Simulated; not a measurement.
Wavefunction ladder for C3H7B, SMILES `C=CBC`

Cartesian coordinates in Å:
```
C 1.501 -0.736 -1.268
C 0.856 -0.414 -0.142
B -0.531 0.265 -0.182
C -1.304 0.636 1.121
H 2.475 -1.218 -1.275
H 1.060 -0.522 -2.237
H 1.342 -0.651 0.805
H -0.988 0.494 -1.271
H -0.687 1.298 1.743
H -2.274 1.111 0.971
H -1.450 -0.263 1.734
```

The species carries charge 0 and has multiplicity 1. The geometry is a stationary point of PBE0-D4/def2-TZVP. It is one conformer, not always the lowest. Frozen core, restricted reference. CBS rows extrapolate triple and quadruple zeta; past MP2 they add the triple-zeta difference.

| basis | HF (Eh) | MP2 corr. | CCSD corr. | (T) | CCSD(T) total |
| --- | --- | --- | --- | --- | --- |
| def2-SVP | -142.23933 | ? | ? | -0.01785 | ? |
| def2-TZVPP | -142.39576 | ? | -0.64535 | -0.02680 | ? |
| def2-QZVPP | -142.40244 | -0.63847 | – | – | – |
| CBS(def2) | -142.40336 | ? | -0.71127 | as TZ | ? |

Task: Fill in the withheld values. (Best estimate.)

Result: the program gave: def2-SVP MP2 corr.: -0.49254; def2-SVP CCSD corr.: -0.54531; def2-SVP CCSD(T) total: -142.80249; def2-TZVPP MP2 corr.: -0.60060; def2-TZVPP CCSD(T) total: -143.06791; CBS(def2) MP2 corr.: -0.66652; CBS(def2) CCSD(T) total: -143.14143.

Wall-clock times of runs on this molecule (11 atoms): PBE0-D4/def2-SVP single point, 0.95 s; PBE0-D4/def2-TZVPP single point, 2.4 s; PBE0-D4/def2-QZVPP single point, 7.5 s; PBE0-D4/def2-TZVP relaxation, 17 s; CCSD(T)/def2-TZVPP single point, 64 s; PBE0-D4/def2-TZVP vibrational analysis, 1.9 min. They ran on 2 threads (processor not recorded). The program was a development build.
